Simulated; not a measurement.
Molecular dynamics of CH₇BO₃

Input file:

```yaml
crystal:
  periodic: [false, false, false]
  atoms:
    - { symbol: B, position_ang: [-0.060295, -0.637633, 0.321202] }
    - { symbol: O, position_ang: [1.459611, -0.623512, -0.221965] }
    - { symbol: O, position_ang: [-0.27258, -0.610593, 1.708608] }
    - { symbol: O, position_ang: [-0.766856, -1.573051, -0.457545] }
    - { symbol: H, position_ang: [0.967903, 0.374695, -0.552644] }
    - { symbol: C, position_ang: [-0.219552, 1.225618, -0.420832] }
    - { symbol: H, position_ang: [1.399666, -1.231612, -1.054475] }
    - { symbol: H, position_ang: [0.360934, 0.093547, 2.100463] }
    - { symbol: H, position_ang: [-1.600357, -1.824352, 0.083498] }
    - { symbol: H, position_ang: [0.156426, 2.03211, 0.235037] }
    - { symbol: H, position_ang: [-0.108333, 1.57131, -1.470645] }
    - { symbol: H, position_ang: [-1.316566, 1.203274, -0.270703] }
basis:
  gaussian: { orbitals: STO-3G }
hamiltonian:
  xc: pbe
  dispersion: d4
md:
  timestep: 0.5
  n_steps: 200
  ensemble: nve
  temperature: 100.0
  initial_velocities: maxwell_boltzmann
  seed: 9451
```

Command:

```bash
$ dft run input.yaml --threads 1 --pin off --max-ram 2048MiB --backend cpu --events-out ev --progress --plain --runs-dir out
```

It starts at the highest image of a converged band. Of that band: Neighbouring images differ by up to 2.6 eV, so the band resolves the path poorly. A vibrational analysis at the climbing image gives one clearly imaginary mode, 936i cm⁻¹: a first-order saddle point.

Output, in part (step lines, the closing report, with atoms numbered from 0):

```
md step     0: t =     0.00 fs  T =   100.0 K  F+E_penalty+E_count = -7853.08050030 eV  E_kin = 0.129260 eV  conserved = -7852.95124030 eV  (24 SCF iters)
md step     1: t =     0.50 fs  T =    97.9 K  F+E_penalty+E_count = -7853.07776387 eV  E_kin = 0.126578 eV  conserved = -7852.95118540 eV  (20 SCF iters)
md step     2: t =     1.00 fs  T =    92.1 K  F+E_penalty+E_count = -7853.07014040 eV  E_kin = 0.119100 eV  conserved = -7852.95104024 eV  (20 SCF iters)
md step     3: t =     1.50 fs  T =    84.4 K  F+E_penalty+E_count = -7853.05989738 eV  E_kin = 0.109036 eV  conserved = -7852.95086155 eV  (20 SCF iters)
md step     4: t =     2.00 fs  T =    76.7 K  F+E_penalty+E_count = -7853.04982341 eV  E_kin = 0.099105 eV  conserved = -7852.95071867 eV  (21 SCF iters)
md step     5: t =     2.50 fs  T =    70.8 K  F+E_penalty+E_count = -7853.04215289 eV  E_kin = 0.091490 eV  conserved = -7852.95066255 eV  (20 SCF iters)
md step     6: t =     3.00 fs  T =    67.4 K  F+E_penalty+E_count = -7853.03777152 eV  E_kin = 0.087067 eV  conserved = -7852.95070457 eV  (21 SCF iters)
md step     7: t =     3.50 fs  T =    65.9 K  F+E_penalty+E_count = -7853.03604393 eV  E_kin = 0.085232 eV  conserved = -7852.95081179 eV  (21 SCF iters)
[... lines left out ...]
Total energy: -7855.03890199 eV, -288.6673553117 hartree
Atom 0 at     0.261241    -1.751517     0.699466 Å, force    -0.399139     2.699458    -2.638480 eV/Å
Atom 1 at     1.546991    -1.527820     0.057284 Å, force    -0.520628    -0.629272     1.638983 eV/Å
Atom 2 at    -0.230718    -0.878102     1.721317 Å, force     0.345220    -1.243798    -0.158092 eV/Å
Atom 3 at    -0.737047    -2.171432    -0.249776 Å, force     0.598908    -0.529905     0.955296 eV/Å
Atom 4 at    -0.705925     4.967325    -1.029193 Å, force     0.048422    -1.087574    -0.080787 eV/Å
Atom 5 at    -0.574614     3.864119    -1.237689 Å, force     0.600435     1.105453     0.480769 eV/Å
Atom 6 at     1.594743    -2.120435    -0.788249 Å, force    -0.451819    -0.005396     0.279296 eV/Å
Atom 7 at     0.525820    -0.504336     2.310142 Å, force     0.250320    -0.233408    -0.298166 eV/Å
Atom 8 at    -1.662650    -2.006447     0.174273 Å, force     0.176752    -0.053878     0.220245 eV/Å
Atom 9 at    -0.160599     3.350423    -0.352185 Å, force     0.630804     0.321629    -0.151613 eV/Å
Atom 10 at    -1.532758     3.384276    -1.355375 Å, force    -1.074926    -0.131786    -0.684204 eV/Å
Atom 11 at     0.059161     3.750791    -2.143736 Å, force    -0.204350    -0.211522     0.436752 eV/Å
Dipole moment:    -0.001296    -0.094410     0.136867 e Å
```

The steps, from the saved trajectory:

```csv
time (fs),T (K),potential energy less start (eV),conserved less start (meV/atom)
0.0,100,0.000,0.00
3.0,67,0.043,0.04
6.0,54,0.060,0.04
9.0,83,0.023,0.02
12.0,121,-0.026,0.07
15.0,299,-0.257,0.07
18.0,653,-0.716,-0.08
21.0,1167,-1.381,-0.17
24.0,1492,-1.799,0.01
27.0,1791,-2.188,-0.18
30.0,1779,-2.171,-0.01
33.0,1604,-1.944,-0.03
36.0,1369,-1.640,-0.01
39.0,1258,-1.495,0.11
42.0,1405,-1.688,-0.05
45.0,1570,-1.900,0.00
48.0,1795,-2.191,-0.04
51.0,1966,-2.413,-0.07
54.0,2040,-2.509,-0.08
57.0,1913,-2.344,-0.06
60.0,1664,-2.023,-0.10
63.0,1391,-1.668,-0.02
66.0,1244,-1.478,0.04
69.0,1352,-1.619,-0.04
72.0,1569,-1.898,0.06
75.0,1886,-2.310,-0.12
78.0,1947,-2.388,-0.03
81.0,1888,-2.312,0.01
84.0,1893,-2.319,-0.18
87.0,1654,-2.008,0.05
90.0,1491,-1.800,-0.15
93.0,1257,-1.495,0.02
96.0,1255,-1.493,0.05
99.0,1518,-1.834,-0.12
```

The run went to its last step. The conserved energy stayed within 0.23 meV per atom of its start (net change -0.16 meV per atom), so the integration is sound. The system heated up, since it started high on the potential surface and ran downhill. A run of 0.1 ps of so small a system gives no equilibrium averages. The orbitals stay closed-shell, which can raise the energy where a bond breaks towards radicals; this wasn't checked here. Limits of this set-up: minimal basis.

The step under study would form B1–C6, O2–H5 and break B1–O2, H5–C6. These pairs go: B1–C6 2.01 → 6.00 Å, O2–H5 1.16 → 6.96 Å, B1–O2 1.61 → 1.45 Å, H5–C6 1.47 → 1.13 Å. In the last frame they stand as before the step (other bonds may differ from the relaxed reactants and products). It ends as BH3O3 + CH4. Pairs count as bonded within 1.25 times the sum of covalent radii (0.12 Å more for H–H).

Last frame:

```xyz
12
Properties=species:S:1:pos:R:3
B 0.261 -1.752 0.700
O 1.547 -1.528 0.057
O -0.231 -0.878 1.721
O -0.737 -2.171 -0.250
H -0.706 4.967 -1.029
C -0.575 3.864 -1.238
H 1.595 -2.120 -0.788
H 0.526 -0.504 2.310
H -1.663 -2.006 0.174
H -0.161 3.350 -0.352
H -1.533 3.384 -1.355
H 0.059 3.751 -2.144
```

Time of the run: 7.1 min on 1 thread of Intel(R) Xeon(R) Platinum 8259CL CPU @ 2.50GHz (Skylake/Cascade Lake) (shared host), peak memory 0.11 GiB.
